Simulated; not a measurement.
Compare A (`BCO[SiH3]`) with its isomer B (`BOC[SiH3]`).

Calculated with an electronic-structure code (gas phase, PBE0-D4/def2-TZVP geometries, no zero-point term in ΔE). CCSD(T)/CBS is the MP2 limit (def2-TZVPP, def2-QZVPP) plus CCSD(T) − MP2 in def2-TZVPP, frozen cores. DFT in def2-TZVPP. Each species was taken in one conformer, which may not be the lowest.

Which isomer does CCSD(T)/CBS put lower? Give the gap. (Estimate.)

The program gave: B, by 45.4 kJ/mol.

Give E(B) − E(A) in kJ/mol with MP2/def2-TZVPP, B2PLYP, ωB97M-V, CCSD(T)/def2-SVP, CCSD/def2-TZVPP, BLYP-D4, PBE0-D4. (Estimate.)

The program gave: MP2/def2-TZVPP -44.9, B2PLYP -45.6, ωB97M-V -45.4, CCSD(T)/def2-SVP -70.7, CCSD/def2-TZVPP -43.9, BLYP-D4 -51.6, PBE0-D4 -48.9. None reverses the order clearly.

Does the order hold for the free energy at 298.15 K (harmonic terms from PBE0-D4)? (An estimate is asked.)

The program gave: Yes: G(B) − G(A) = -39.3 kJ/mol, for one conformer each. Modes under 60 cm⁻¹, often nearly free rotors, make the harmonic entropy too high.

Largest T1 diagnostic: 0.014.

In def2-TZVPP, CCSD(T) changes the Hartree–Fock value by −17.8 kJ/mol (the triples alone add −3.5 kJ/mol) and MP2 changes it by −15.3 kJ/mol. Leaving LDA and LC-ωPBE aside and taking each functional with its dispersion term where it has one, the values, not all of them listed here, spread over 14.8 kJ/mol, from PBE-D4 to BHLYP-D4. LDA lies −4.0 kJ/mol from PBE without D4.

Wall-clock times of runs on species here (11 atoms): BLYP-D4/def2-TZVPP single point (2 runs), 2 to 2.8 s each; BHLYP-D4/def2-TZVPP single point (2 runs), 3.6 to 3.7 s each; wB97M-V/def2-TZVPP single point (2 runs), 11 to 14 s each; CCSD(T)/def2-TZVPP single point (2 runs), 3.7 to 7.7 min each. They ran on 2 threads of Arm Neoverse V1 or Intel Xeon Platinum 8488C. The hosts were shared, and the program was a development build.
